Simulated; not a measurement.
**Ligand exchange: InH2(OH) + AuSH → InH2(SH) + AuOH**

Species: InH2(OH), singlet; AuSH `[SH][Au]`, singlet; InH2(SH), singlet; AuOH `[OH][Au]`, singlet. The partners trade OH for SH: In–OH and Au–SH bonds give way to In–SH and Au–OH.

Shapes, held fixed at every level: PBE0-D4/def2-TZVP. Programs: an electronic-structure code. The zero-point and thermal change to 298 K, harmonic and unscaled (PBE0-D4/def2-TZVP), is -0.1 kJ/mol.

Question: Estimate ΔH(298 K) of this reaction.

Answer: The highest level, CCSD(T)/def2-TZVPP, gives ΔH(298 K) = +87.7 kJ/mol; the levels span +84.0 to +89.4. The column of differences is taken from that level and isn't an error. No measured value is set beside it here. T1 is large for AuSH, AuOH, so single-reference values are less sure there. For atoms past krypton def2 sets carry core potentials with scalar relativity. Correlated rows may include outer-core shells of Au, In, which these sets cover unevenly. Core time is wall time times threads, on shared x86 and Arm servers, and rough.

```
                level                    kind  ΔH(298 K) (kJ/mol)  less CCSD(T)/def2-TZVPP core time (sum over the molecules)
        HF/def2-TZVPP            Hartree–Fock               +88.2                     +0.5                                  –
 r2SCAN-D4/def2-TZVPP                meta-GGA               +84.0                     -3.7                               19 s
   PBE0-D4/def2-TZVPP           global hybrid               +85.8                     -1.9                               11 s
r2SCAN0-D4/def2-TZVPP           global hybrid               +89.4                     +1.7                               18 s
   wB97M-V/def2-TZVPP  range-separated hybrid               +84.9                     -2.8                               35 s
      CCSD/def2-TZVPP   coupled cluster or CI               +88.6                     +0.9                                  –
   CCSD(T)/def2-TZVPP   coupled cluster or CI               +87.7                      0.0                               68 s
```

Wall time of the runs with 3 to 5 atoms in the input: PBE0-D4/def2-TZVPP single point (4 runs), 0.96 to 1.8 s each; r2SCAN0-D4/def2-TZVPP single point (4 runs), 1.6 to 3 s each; r2SCAN-D4/def2-TZVPP single point (4 runs), 1.8 to 3.1 s each; wB97M-V/def2-TZVPP single point (4 runs), 3.4 to 5.5 s each; CCSD(T)/def2-TZVPP single point (4 runs), 7 to 9 s each; PBE0-D4/def2-TZVP vibrational analysis (4 runs), 13 to 27 s each. They ran on 2 threads of AMD EPYC 7R13 (where recorded). This isn't a like-for-like benchmark. Some hosts were shared with other jobs. The program was a development build.
